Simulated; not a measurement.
All-electron atom: No17+ in [Xe] 4f14 5d10 5f5 6s1 6d1 (not the ground configuration).

Method: scalar-relativistic Kohn-Sham, PBE, spin-polarised, spherical densities, point nucleus; open shells are filled with parallel spins first (spin-orbit coupling, left out, can overturn this in heavy ions); computed with a radial shooting solver on a logarithmic mesh with Libxc functionals.

Energy parts (Ry):
part                        energy
total                  -72995.4539
kinetic                 90903.4656
electron-nucleus      -187189.8583
Hartree                 24405.9811
exchange-correlation    -1115.0423

Orbitals (lengths in bohr, moments of r in powers of bohr; <r^-3> diverges for s and p1/2):
| orbital | occ. | eigenvalue (Ry) | <r^-3> |
|---|---|---|---|
| 1s up | 1 | -11086.86 | - |
| 1s down | 1 | -11086.85 | - |
| 2s up | 1 | -2181.717 | - |
| 2s down | 1 | -2181.701 | - |
| 2p up | 3 | -1736.192 | 74850 |
| 2p down | 3 | -1736.177 | 74850 |
| 3s up | 1 | -588.1675 | - |
| 3s down | 1 | -588.0675 | - |
| 3p up | 3 | -467.5072 | 18930 |
| 3p down | 3 | -467.3997 | 18940 |
| 3d up | 5 | -380.5162 | 1885 |
| 3d down | 5 | -380.4270 | 1885 |
| 4s up | 1 | -177.7951 | - |
| 4s down | 1 | -177.7245 | - |
| 4p up | 3 | -138.5724 | 5271 |
| 4p down | 3 | -138.5108 | 5269 |
| 4d up | 5 | -105.3968 | 488.4 |
| 4d down | 5 | -105.3260 | 488.4 |
| 4f up | 7 | -72.36612 | 113.5 |
| 4f down | 7 | -72.26246 | 113.5 |
| 5s up | 1 | -61.11033 | - |
| 5s down | 1 | -60.80565 | - |
| 5p up | 3 | -48.22239 | 1441 |
| 5p down | 3 | -47.84536 | 1454 |
| 5d up | 5 | -36.33326 | 119.6 |
| 5d down | 5 | -35.89817 | 121.0 |
| 6s up | 1 | -27.37220 | - |
| 6s down | 0 | -26.85273 | - |
| 5f up | 5 | -24.83127 | 21.55 |
| 5f down | 0 | -24.34538 | 21.86 |
| 6d up | 1 | -18.43570 | 37.57 |
| 6d down | 0 | -18.01051 | 36.78 |

The highest occupied level is 6d up at -250.83 eV. The configuration is held as typed, so some empty levels lie below it. Summed over all electrons, <r^2> = 18.57 bohr^2, which gives a Langevin (diamagnetic) susceptibility term of -14.7 x 10^-6 cm^3/mol. Spin moment in Bohr magnetons: 7. The density falls to 0.001 e/bohr^3 at r = 2.30 bohr.

Time and hardware: the calculation behind this took 0.45 s of wall time on one thread of Arm Neoverse N1. The host was shared with other jobs.
